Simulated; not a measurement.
Reactions of `C#CCOC`.

Isolated molecules relaxed with PBE0-D4/def2-TZVP; ΔE leaves out vibrations. CCSD(T)/CBS adds triple-zeta CCSD(T) − MP2 to the extrapolated MP2 energy (def2 sets, frozen cores). This one scheme is used for every species, atoms too. For atomizations the MP2-based limit and the directly extrapolated one differ by several kJ/mol either way, and by 10 to 25 for some Ge, Se and Sn compounds, so smaller differences from it don't rank the levels. DFT in def2-TZVPP. Open shells (•) are unrestricted, without spin–orbit coupling. Spin–orbit coupling would lower the free atoms: a little for C, O. Each species was taken in one conformer, which may not be the lowest.

```csv
reaction,B2PLYP (kJ/mol),CCSD(T)/CBS(def2) (kJ/mol)
`C#CCOC` → `CC1(O)C=C1`,9,-1
`C#CCOC` → 4 C• + 6 H• + O•,4499,4529
`C#CCOC` + `Cc1cccnc1` → `Cc1ccc(C)nc1` + `C#CCO`,-54,-58
`C#CCOC` + HCl → `C#CCCl` + CH₃OH,-4,-3
```

Largest T1 diagnostic: 0.012, for `C#CCO`.

Wall-clock times of runs on species here: PBE0-D4/def2-TZVP vibrational analysis (6 runs), 1.5 s to 2.9 min each. They ran on 2 to 4 threads of various AMD EPYC, Arm Neoverse and Intel Xeon processors (where recorded), plus one NVIDIA H100 GPU for one of the runs. Some shared hosts and GPUs; development build.
